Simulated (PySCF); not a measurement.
The aim was a calculation of C3H9In, singlet, geometry from GFN2-xTB (such geometries of metal compounds can be far from the true shape) (core potentials on In) with MN15/def2-SV(P) run with PySCF.

PySCF was given this input:
```python
from pyscf import gto, scf, dft

mol = gto.M(
    atom='''
In   -0.000271    0.000588   -0.000699
C    -1.547414   -1.603627   -0.255167
H    -1.476459   -2.031502   -1.255105
H    -2.545325   -1.184255   -0.130214
H    -1.399044   -2.394809    0.478474
C    -0.162120    1.916997   -1.155486
H     0.802561    2.172802   -1.592476
H    -0.463524    2.724526   -0.488383
H    -0.900661    1.823226   -1.950320
C     1.711036   -0.315964    1.413937
H     2.336469    0.574228    1.462973
H     2.317505   -1.157123    1.078655
H     1.332729   -0.540359    2.410941
''',
    basis='def2-sv(p)',
    ecp={'In': 'def2-sv(p)'},
    charge=0,
    spin=0,
    verbose=4,
)

mf = dft.RKS(mol)
mf.xc = 'mn15'
mf.disp = 'd3-bj'
mf.kernel()
```

Output, abridged:

```
number of NR pGTOs = 169
number of NR cGTOs = 86
basis = def2-sv(p)
ecp = {'In': 'def2-sv(p)'}

******** <class 'pyscf.dft.rks.RKS'> ********
method = RKS
initial guess = minao
damping factor = 0
level_shift factor = 0
DIIS = <class 'pyscf.scf.diis.CDIIS'>
diis_start_cycle = 1
diis_space = 8
diis_damp = 0
SCF conv_tol = 1e-09
SCF conv_tol_grad = None
SCF max_cycles = 50
direct_scf = True
direct_scf_tol = 1e-13
XC library pyscf.dft.libxc version 7.1.2
    S. Lehtola, C. Steigemann, M. J. T. Oliveira, and M. A. L. Marques,  SoftwareX 7, 1–5 (2018)
XC functionals = mn15
    H. S. Yu, X. He, S. L. Li, and D. G. Truhlar,  Chem. Sci. 7, 5032–5051 (2016)
    H. S. Yu, X. He, S. L. Li, and D. G. Truhlar,  Chem. Sci. 7, 5032–5051 (2016)
radial grids:
    Treutler-Ahlrichs [JCP 102, 346 (1995); DOI:10.1063/1.469408] (M4) radial grids

becke partition: Becke, JCP 88, 2547 (1988); DOI:10.1063/1.454033
pruning grids: <function nwchem_prune>
grids dens level: 3
symmetrized grids: False
atomic radii adjust function: <function treutler_atomic_radii_adjust>
small_rho_cutoff = 0
Set gradient conv threshold to 3.16228e-05
Initial guess from minao.
tot grids = 152504
Traceback (most recent call last):
  File "input.py", line 29, in <module>
  File "<string>", line 2, in kernel
  File "site-packages/pyscf/scf/hf.py", line 2099, in scf
  File "site-packages/pyscf/scf/hf.py", line 133, in kernel
  File "site-packages/pyscf/scf/hf.py", line 311, in energy_tot
  File "site-packages/pyscf/scf/dispersion.py", line 256, in check_disp
ValueError: Unknown dispersion version d3-bj.
```

Find the mistake and give the fix.

The dispersion key is misspelt. The program stops before any SCF cycle: `ValueError: Unknown dispersion version d3-bj.`. Mend: drop it, as the mended run does, or spell it d3bj.
```diff
 mf.xc = 'mn15'
-mf.disp = 'd3-bj'
 mf.kernel()
```
The mended run converges to -309.11884 Eh.
